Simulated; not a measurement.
Values are calculated unless marked as measured or tabulated.
Species: Fm XVII. Configuration: [Hg] 5f3 6d1 (not the ground configuration).

Code: a radial shooting solver on a logarithmic mesh with Libxc functionals. Model: Dirac Kohn-Sham, XLYP, spin-unpolarised, spherical densities, finite nucleus; open shells fill j = l - 1/2 first; Fermi nuclear charge, rms radius 5.89 fm (estimated from 0.836 A^(1/3) + 0.57 fm).

Energy parts (Ry):
| part | energy |
|---|---|
| total | -69609.6533 |
| kinetic | 89641.1644 |
| electron-nucleus | -181712.4519 |
| Hartree | 23562.5493 |
| exchange-correlation | -1100.9151 |

Orbitals (lengths in bohr, moments of r in powers of bohr; <r^-3> diverges for s and p1/2; r(max) is where P^2 peaks):
orbital  occ.  eigenvalue (Ry)  <r^-3>    r(max)
1s1/2       2        -10472.70       -  0.006921
2s1/2       2        -2040.538       -   0.04254
2p1/2       2        -1977.369       -   0.02951
2p3/2       4        -1547.568   48060   0.03955
3s1/2       2        -546.5874       -    0.1207
3p1/2       2        -516.9798       -    0.1110
3p3/2       4        -415.7899   12380    0.1307
3d3/2       4        -369.0844    2221   0.09983
3d5/2       6        -349.6441    1620    0.1049
4s1/2       2        -163.3823       -    0.2674
4p1/2       2        -149.5515       -    0.2624
4p3/2       4        -122.0033    3431    0.2996
4d3/2       4        -100.1361   589.3    0.2861
4d5/2       6        -95.23731   416.9    0.2963
4f5/2       6        -66.46682   108.4    0.2469
4f7/2       8        -65.10062   100.3    0.2513
5s1/2       2        -55.49790       -    0.5418
5p1/2       2        -49.70397       -    0.5518
5p3/2       4        -42.27190   932.3    0.6228
5d3/2       4        -33.60117   143.6    0.6534
5d5/2       6        -32.42336   101.1    0.6742
5f5/2       3        -22.25422   20.16    0.7453
5f7/2       0        -22.00538   18.64    0.7557
6s1/2       2        -24.57552       -     1.046
6p1/2       0        -22.30790       -     1.093
6p3/2       0        -20.08702   286.3     1.216
6d3/2       1        -16.74111   43.31     1.342
6d5/2       0        -16.38348   31.03     1.376
6f5/2       0        -12.56649   6.652     1.643
6f7/2       0        -12.48343   6.216     1.658
7s1/2       0        -14.12329       -     1.838
7d3/2       0        -10.49554   20.69     2.317
7d5/2       0        -10.32331   15.05     2.357

The highest occupied level is 6d3/2 at -227.77 eV. The configuration is held as typed, so some empty levels lie below it. Summed over all electrons, <r^2> = 19.70 bohr^2, which gives a Langevin (diamagnetic) susceptibility term of -15.6 x 10^-6 cm^3/mol. The electron density at the nucleus is 1.219e+07 e/bohr^3. The density falls to 0.001 e/bohr^3 at r = 2.38 bohr.

Run on one thread of a shared host, so times are rough (Intel(R) Xeon(R) Platinum 8488C): 0.21 s of CPU time, 0.23 s wall, 15 iterations on 2189 mesh points.
